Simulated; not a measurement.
`CSBO` + `C=C(N)S` → `C=C(N)SBO` + CH₃SH  (ligand exchange at a B–S bond)

Program: an electronic-structure code. Geometries: PBE0-D4/def2-TZVP. ΔE: electronic, gas phase. CCSD(T)/CBS is the MP2 limit (def2-TZVPP, def2-QZVPP) plus CCSD(T) − MP2 in def2-TZVPP, frozen cores. This one scheme is used for every species. Functionals use def2-TZVPP. One conformer a species, not always the lowest.

```
          level  ΔE (kJ/mol)  difference from CCSD(T)/CBS
         PBE-D4        -20.0                          0.7
      r2SCAN-D4        -18.1                          2.6
        PBE0-D4        -19.4                          1.3
        ωB97X-V        -18.9                          1.8
           PBE0        -16.7                          4.0
  HF/def2-TZVPP        -10.9                          9.8
 MP2/def2-TZVPP        -21.5                         -0.8
CCSD/def2-TZVPP        -19.6                          1.1
 MP2/def2-QZVPP        -20.6                          0.1
   HF/CBS(def2)        -10.2                         10.5
    CCSD(T)/CBS        -20.7                            0
```

Largest T1 diagnostic among the species: 0.013.

The D4 term adds −4.9 kJ/mol with B3LYP and −2.8 kJ/mol with PBE0; it sums over pairs of atoms, weighted by their polarisabilities, and B3LYP, whose exchange is more repulsive, gets the larger term. In def2-TZVPP, CCSD(T) changes the Hartree–Fock value by −10.9 kJ/mol (the triples alone add −2.2 kJ/mol) and MP2 changes it by −10.6 kJ/mol.

B3LYP here is the variant with VWN-RPA as its local correlation; programs differ in this.

CCSD(T)/CBS has its own doubt, a few kJ/mol and more with outer-core shells, so smaller differences from it don't rank the levels.

Wall-clock times of runs on species here (6 to 12 atoms): PBE-D4/def2-TZVPP single point (4 runs), 0.4 to 3.1 s each; wB97X-V/def2-TZVPP single point (4 runs), 0.9 to 9.5 s each; MP2/def2-QZVPP single point (3 runs), 16 to 33 s each; PBE0-D4/def2-TZVP vibrational analysis (3 runs), 7.5 s to 2 min each. They ran on 2 to 4 threads of various Arm Neoverse and Intel Xeon processors. The hosts were shared, so the times are rough. The program was a development build.
